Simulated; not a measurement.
# Redistribution: C2ClF5 + C3H7Cl → C2HF5 + C3H6Cl2

Species: C2ClF5 (chloropentafluoroethane) `FC(F)(F)C(F)(F)Cl`, singlet; C3H7Cl (1-chloropropane) `CCCCl`, singlet; C2HF5 (pentafluoroethane) `FC(F)C(F)(F)F`, singlet; C3H6Cl2 (1,3-dichloropropane) `ClCCCCl`, singlet. The partners trade Cl for H; both sit on C, so the bond types are kept.

Shapes, held fixed at every level: PBE0-D4/def2-TZVP. Flexible molecules stand in one conformer, not always the lowest. Programs: an electronic-structure code. The zero-point and thermal change to 298 K, harmonic and unscaled (PBE0-D4/def2-TZVP), is +4.5 kJ/mol.

**The experiment to reproduce.** Tabulated heats of formation (CRC Handbook of Chemistry and Physics): C2ClF5 -1118.8; C3H7Cl -131.9; C2HF5 -1100.4; C3H6Cl2 -159.2 kJ/mol, which give ΔH(298 K) = -8.9 kJ/mol.

| level | kind | ΔH (kJ/mol) | computed − measured | core time (all species) |
| --- | --- | --- | --- | --- |
| PBE-D4/def2-TZVPP | GGA | +3.4 | +12.3 | 32 s |
| r2SCAN-D4/def2-TZVPP | meta-GGA | +5.9 | +14.8 | 63 s |
| BHLYP-D4/def2-TZVPP | global hybrid | -8.9 | 0.0 | 41 s |
| wB97M-V/def2-TZVPP | range-separated hybrid | +0.2 | +9.1 | 2.3 min |
| wB97X-V/def2-TZVPP | range-separated hybrid | -2.0 | +6.9 | 92 s |
| B2PLYP/def2-TZVPP | double hybrid | -6.0 | +2.9 | 73 s |
| MP2/def2-TZVPP | perturbation theory | -4.6 | +4.3 | – |

Nearest: BHLYP-D4/def2-TZVPP (0.0); farthest: r2SCAN-D4/def2-TZVPP (+14.8). 5 of 7 levels lie within 10 kJ/mol. The heats of C2ClF5, C3H7Cl, C2HF5, C3H6Cl2 come from older tables and can be uncertain by 10 kJ/mol or more. The wrong sign comes from PBE-D4/def2-TZVPP, r2SCAN-D4/def2-TZVPP, wB97M-V/def2-TZVPP. Core time is wall time times threads, on shared x86 and Arm servers, and rough.

Time and hardware: 32 timed runs behind this (inputs of 8 to 11 atoms) needed 1.9 s to 7.6 min of wall time each (median 8 s), on 2 to 4 threads of AMD EPYC 7R13 or Arm Neoverse V1, plus one NVIDIA H100 GPU for one of the runs. The hosts and some GPUs were shared, so the times are rough. The program was a development build.
